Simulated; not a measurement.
Isoelectronic series with 31 electrons, each ion in its NIST ground configuration. Method: Dirac Kohn-Sham, PBEsol, spin-unpolarised, spherical densities, finite nucleus; open shells fill j = l - 1/2 first; Fermi nuclear charge, rms radius of each element as measured or else 0.836 A^(1/3) + 0.57 fm; computed with a radial shooting solver on a logarithmic mesh with Libxc functionals. Total energies (hartree) and orbital eigenvalues (hartree) (* marks an orbital that is empty in some or all of the ions):

ion        configuration  E (hartree)     4p3/2*      4p1/2      4s1/2      3d5/2
Ga     [Ar] 3d10 4s2 4p1  -1942.53210   -0.09177   -0.09610   -0.32756   -0.69465
Se3+   [Ar] 3d10 4s2 4p1  -2426.16316   -1.33031   -1.35225   -1.81176   -3.26951
Rb6+   [Ar] 3d10 4s2 4p1  -2969.47290   -3.29081   -3.34245   -4.01601   -7.06512
Zr9+   [Ar] 3d10 4s2 4p1  -3572.83877   -5.88071   -5.97782   -6.86247  -11.94894
Tc12+  [Ar] 3d10 4s2 4p1  -4236.91361   -9.07329   -9.23596  -10.33198  -17.87889
Pd15+  [Ar] 3d10 4s2 4p1  -4962.51592  -12.85726  -13.11067  -14.41989  -24.83542
In18+  [Ar] 3d10 4s2 4p1  -5750.59918  -17.22753  -17.60259  -19.12782  -32.80783
Te21+  [Ar] 3d10 4s2 4p1  -6602.24104  -22.18204  -22.71627  -24.46098  -41.78971
Cs24+  [Ar] 3d10 4s2 4p1   -7518.6657  -27.72053  -28.45887  -30.42716  -51.77700
Ce27+  [Ar] 3d10 4s2 4p1   -8501.2270  -33.84391  -34.83970  -37.03619  -62.76710
Pm30+  [Ar] 3d10 4s2 4p1   -9551.4376  -40.55389  -41.86998  -44.29982  -74.75833
Gd33+  [Ar] 3d10 4s2 4p1  -10670.9517  -47.85284  -49.56281  -52.23155  -87.74969
Ho36+  [Ar] 3d10 4s2 4p1  -11861.7131  -55.74360  -57.93315  -60.84714  -101.7406
Yb39+  [Ar] 3d10 4s2 4p1  -13125.7467  -64.22952  -66.99804  -70.16393  -116.7308
Ta42+  [Ar] 3d10 4s2 4p1  -14465.4457  -73.31431  -76.77673  -80.20197  -132.7204
Os45+  [Ar] 3d10 4s2 4p1  -15883.3695  -83.00206  -87.29093  -90.98335  -149.7095
Au48+  [Ar] 3d10 4s2 4p1  -17382.4964  -93.29720  -98.56514  -102.5333  -167.6986
Pb51+  [Ar] 3d10 4s2 4p1  -18966.0215  -104.2045  -110.6270  -114.8797  -186.6881
At54+  [Ar] 3d10 4s2 4p1  -20637.7401  -115.7291  -123.5080  -128.0546  -206.6786
Ra57+  [Ar] 3d10 4s2 4p1  -22401.3775  -127.8765  -137.2434  -142.0913  -227.6708
Pa60+  [Ar] 3d10 4s2 4p1  -24262.6817  -140.6521  -151.8743  -157.0355  -249.6648
Bk66+  [Ar] 3d10 4s2 4p1  -28298.5722  -168.1128  -184.0156  -189.8244  -296.6610
Fm69+  [Ar] 3d10 4s2 4p1  -30486.7060  -182.8107  -201.6422  -207.7815  -321.6639

Estimate the row of Pu63+ ([Ar] 3d10 4s2 4p1).

Answer. E (hartree) -26225.5116; 4p3/2* -154.0623; 4p1/2 -167.4467; 4s1/2 -172.9245; 3d5/2 -272.6619.

Time and hardware: 24 timed runs behind this took 0.06 to 0.09 s of wall time each (median 0.06 s), on one thread (processor not recorded).
